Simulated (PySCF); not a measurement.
water (H₂O), singlet, geometry from GFN2-xTB; PBE/6-31+G*, IEF-PCM(dichloromethane) in PySCF.

Here is a job for PySCF.
```python
from pyscf import gto, scf, dft, solvent

mol = gto.Mole()
mol.atom = '''
    O     0.00956971    0.00206403    0.11338892
    H    -0.05579359    0.76362201   -0.46612807
    H    -0.02076411   -0.78013425   -0.44098332
'''
mol.basis = '6-31+g*'
mol.verbose = 4
mol.build()

mf = dft.RKS(mol)
mf.xc = 'pbe'
mf = mf.PCM()
mf.with_solvent.method = 'IEF-PCM'
mf.with_solvent.eps = 8.93
mf.with_solvent.vdw_scale = 1.1
mf.kernel()
```

Question: Write the output that PySCF gives for this input, abridged.

Answer: 
```
PySCF version 2.14.0

[INPUT] verbose = 4
[INPUT] num. atoms = 3
[INPUT] num. electrons = 10
[INPUT] charge = 0
[INPUT] spin (= nelec alpha-beta = 2S) = 0
[INPUT] symmetry False subgroup None
[INPUT] Mole.unit = angstrom
[INPUT] Symbol           X                Y                Z      unit          X                Y                Z       unit  Magmom
[INPUT]  1 O      0.009569710000   0.002064030000   0.113388920000 AA    0.018084130992   0.003900451413   0.214274004360 Bohr   0.0
[INPUT]  2 H     -0.055793590000   0.763622010000  -0.466128070000 AA   -0.105434604606   1.443036461590  -0.880854391272 Bohr   0.0
[INPUT]  3 H     -0.020764110000  -0.780134250000  -0.440983320000 AA   -0.039238481120  -1.474240072893  -0.833337700301 Bohr   0.0

nuclear repulsion = 9.16954040016119
number of shells = 12
number of NR pGTOs = 39
number of NR cGTOs = 22
basis = 6-31+g*
ecp = {}

******** <class 'pyscf.solvent._attach_solvent.PCMRKS'> ********
method = PCMRKS
initial guess = minao
damping factor = 0
level_shift factor = 0
DIIS = <class 'pyscf.scf.diis.CDIIS'>
diis_start_cycle = 1
diis_space = 8
diis_damp = 0
SCF conv_tol = 1e-09
SCF conv_tol_grad = None
SCF max_cycles = 50
direct_scf = True
direct_scf_tol = 1e-13
XC library pyscf.dft.libxc version 7.1.2
    S. Lehtola, C. Steigemann, M. J. T. Oliveira, and M. A. L. Marques,  SoftwareX 7, 1–5 (2018)
XC functionals = pbe
    J. P. Perdew, K. Burke, and M. Ernzerhof,  Phys. Rev. Lett. 77, 3865 (1996)
    J. P. Perdew, K. Burke, and M. Ernzerhof,  Phys. Rev. Lett. 78, 1396 (1997)
    J. P. Perdew, K. Burke, and M. Ernzerhof,  Phys. Rev. Lett. 77, 3865 (1996)
    J. P. Perdew, K. Burke, and M. Ernzerhof,  Phys. Rev. Lett. 78, 1396 (1997)
radial grids:
    Treutler-Ahlrichs [JCP 102, 346 (1995); DOI:10.1063/1.469408] (M4) radial grids

becke partition: Becke, JCP 88, 2547 (1988); DOI:10.1063/1.454033
pruning grids: <function nwchem_prune>
grids dens level: 3
symmetrized grids: False
atomic radii adjust function: <function treutler_atomic_radii_adjust>
small_rho_cutoff = 0
******** <class 'pyscf.solvent.pcm.PCM'> (In testing) ********

WARN: PCM is an experimental feature. It is still in testing.
Features and APIs may be changed in the future.

lebedev_order = 29 (302 grids per sphere)
eps = 8.93
frozen = False
Set gradient conv threshold to 3.16228e-05
Initial guess from minao.
tot grids = 33704
PCM E_diel = -0.000306463436603333
Solvent Energy = -0.000306463436603333
init E= -76.2991248316909
  HOMO = -0.387666925556623  LUMO = 0.00180236515876464  gap/eV = 10.59800
PCM E_diel = -0.0211730009962743
Solvent Energy = -0.0211730009962743
cycle= 1 E= -76.2580718859851  delta_E= 0.0411  |g|= 0.687  |ddm|= 1.18
  HOMO = -0.0987996518467944  LUMO = 0.0668678827827254  gap/eV = 4.50804
PCM E_diel = -0.00713229758294735
Solvent Energy = -0.00713229758294735
cycle= 2 E= -75.9368044942892  delta_E= 0.321  |g|= 1.43  |ddm|= 1.21
  HOMO = -0.274770393572769  LUMO = 0.024087536141626  gap/eV = 8.13234
PCM E_diel = -0.0143230692864603
Solvent Energy = -0.0143230692864603
cycle= 3 E= -76.3475672866676  delta_E= -0.411  |g|= 0.04  |ddm|= 0.869
  HOMO = -0.262031814281778  LUMO = 0.0281319614154847  gap/eV = 7.89576
PCM E_diel = -0.0144212812064604
Solvent Energy = -0.0144212812064604
cycle= 4 E= -76.3479496366345  delta_E= -0.000382  |g|= 0.00691  |ddm|= 0.0354
  HOMO = -0.262487337507289  LUMO = 0.0274230497060906  gap/eV = 7.88886
PCM E_diel = -0.0143411524717649
Solvent Energy = -0.0143411524717649
cycle= 5 E= -76.3479586935852  delta_E= -9.06e-06  |g|= 0.00122  |ddm|= 0.0039
  HOMO = -0.262768962285338  LUMO = 0.0272689840948876  gap/eV = 7.89233
PCM E_diel = -0.0143458119621496
Solvent Energy = -0.0143458119621496
cycle= 6 E= -76.347958977619  delta_E= -2.84e-07  |g|= 0.000102  |ddm|= 0.000663
  HOMO = -0.262786291274586  LUMO = 0.0272619259411608  gap/eV = 7.89261
PCM E_diel = -0.0143468399221753
Solvent Energy = -0.0143468399221753
cycle= 7 E= -76.3479589795549  delta_E= -1.94e-09  |g|= 4.77e-06  |ddm|= 5.41e-05
  HOMO = -0.262787169130533  LUMO = 0.0272615704426031  gap/eV = 7.89263
PCM E_diel = -0.0143468569902099
Solvent Energy = -0.0143468569902099
cycle= 8 E= -76.3479589795591  delta_E= -4.18e-12  |g|= 1.91e-07  |ddm|= 2.49e-06
  HOMO = -0.262787249773529  LUMO = 0.0272615482876235  gap/eV = 7.89263
PCM E_diel = -0.014346860863511
Solvent Energy = -0.014346860863511
Extra cycle  E= -76.3479589795592  delta_E= -9.95e-14  |g|= 3.68e-07  |ddm|= 3.06e-07
converged SCF energy = -76.3479589795592
```
